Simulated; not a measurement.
(HMg-mu-OMe)2 (C2H8Mg2O2). Charge 0, multiplicity 1. Geometry r2SCAN-D4/def2-SVP, basis def2-TZVP.

| run | HOMO (eV) | LUMO (eV) |
| --- | --- | --- |
| A | -6.22 | -0.73 |
| B | -7.16 | -0.45 |
| C | -9.59 | 1.20 |
| D | -8.57 | 0.31 |
| E | -9.39 | 0.76 |
| F | -5.97 | -1.18 |

Another isomer (singlet) lies 1.75 eV lower at PBE0-D4/def2-TZVP; other spin states weren't run for this one.

Task: The runs used CAM-B3LYP, PBE, PBE0, r2SCAN, ωB97M-V, ωB97X-V. Estimate which is which.

Result: A r2SCAN (0 % exact exchange); B PBE0 (25 % exact exchange); C ωB97X-V (range-separated); D CAM-B3LYP (range-separated); E ωB97M-V (range-separated); F PBE (0 % exact exchange). Exact exchange lowers occupied and raises empty levels; among semilocal functionals meta-GGAs tend to open the gap a little, and such runs are hard to tell apart. The gap grows from 4.79 eV (PBE) to 10.78 eV (ωB97X-V).

Timing: 6 timed runs behind this (inputs of 14 atoms) took 1.9 to 6.5 s of wall time each (median 2.7 s), on 4 threads of Intel Xeon 6975P-C. The hosts were shared, so the times are rough. The program was a development build.
